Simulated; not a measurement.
B4+, 1 electrons, occupied as 2s1 (not the ground configuration).

Method: non-relativistic Kohn-Sham, BLYP, spin-polarised, spherical densities, point nucleus; open shells are filled with parallel spins first; computed with a radial shooting solver on a logarithmic mesh with Libxc functionals.

Energy parts (hartree):
| part | energy |
|---|---|
| total | -3.17079 |
| kinetic | 3.17100 |
| electron-nucleus | -6.29591 |
| Hartree | 0.38165 |
| exchange-correlation | -0.42751 |

Orbitals (lengths in bohr, moments of r in powers of bohr; r(90%) holds 90 % of the orbital's charge):
| orbital | occ. | eigenvalue (hartree) | r(90%) |
|---|---|---|---|
| 2s up | 1 | -2.89733 | 1.80 |

The highest occupied level is 2s up at -78.840 eV. The spin density at the nucleus is 5.086 e/bohr^3 (2s 5.086), a Fermi contact field of 267 T. The density falls to 0.001 e/bohr^3 at r = 2.31 bohr. The electron density at the nucleus is 5.086 e/bohr^3.

Run time: the run behind this took 0.04 s (wall time) on one thread (processor not recorded).
